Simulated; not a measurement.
Reactions of CH6ClFSi2 (`F[SiH2]C[SiH2]Cl`).

Isolated molecules relaxed with PBE0-D4/def2-TZVP; ΔE leaves out vibrations. CBS: MP2 limit from def2 TZ/QZ plus the TZ coupled-cluster correction, frozen cores. This one scheme is used for every species, atoms too. DFT in def2-TZVPP. B3LYP here is the variant with VWN-RPA as its local correlation; programs differ in this. Open shells (•) are unrestricted, without spin–orbit coupling. Spin–orbit coupling would lower the free atoms: a little for C, Cl, F, Si. One conformer a species, not always the lowest.

```
                                                               reaction  CCSD(T)/CBS(def2) (kJ/mol)
    `F[SiH2]C[SiH2]Cl` + `BC[SiH3]` → `BC([SiH3])[SiH2]F` + `C[SiH2]Cl`                         -15
                            `F[SiH2]C[SiH2]Cl` → `C[SiH2]F` + `[SiH]Cl`                         205
                      `F[SiH2]C[SiH2]Cl` → C• + Cl• + F• + 6 H• + 2 Si•                           ?
                       `F[SiH2]C[SiH2]Cl` + H₂ → `F[SiH2]C[SiH3]` + HCl                           ?
                    `F[SiH2]C[SiH2]Cl` + NH₃ → `N[SiH2]C[SiH2]Cl` + H–F                          86
                `F[SiH2]C[SiH2]Cl` + `C=N` → `C=N[SiH2]F` + `C[SiH2]Cl`                         -42
`F[SiH2]C[SiH2]Cl` + `C=CN[SiH3]` → `C=CN([SiH3])[SiH2]Cl` + `C[SiH2]F`                           ?
                   `F[SiH2]C[SiH2]Cl` + HCl → `ClC[SiH2]Cl` + `F[SiH3]`                          88
                            `F[SiH2]C[SiH2]Cl` → `C[SiH2]Cl` + `F[SiH]`                         213
                           `F[SiH2]C[SiH2]Cl` → Cl• + `F[SiH2]C[SiH2]`•                         482
```

Fill in the missing values. (Best estimate.)

The calculation gave: `F[SiH2]C[SiH2]Cl` → C• + Cl• + F• + 6 H• + 2 Si•: +3840.6 kJ/mol; `F[SiH2]C[SiH2]Cl` + H₂ → `F[SiH2]C[SiH3]` + HCl: +81.1 kJ/mol; `F[SiH2]C[SiH2]Cl` + `C=CN[SiH3]` → `C=CN([SiH3])[SiH2]Cl` + `C[SiH2]F`: -48.1 kJ/mol.

Largest T1 diagnostic: 0.015, for `F[SiH]`.

Wall times of runs on species here (2 to 14 atoms): PBE0-D4/def2-TZVPP single point (20 runs), 0.05 to 7.5 s each on 2 to 4 threads, plus one NVIDIA H100 GPU for one of the runs; PBE0-D4/def2-TZVP vibrational analysis (17 runs), 0.15 s to 4 min each on 2 to 4 threads, plus one NVIDIA H100 GPU for one of the runs. They ran on various AMD EPYC, Arm Neoverse and Intel Xeon processors (where recorded). Some hosts and some GPUs were shared, and the program was a development build.
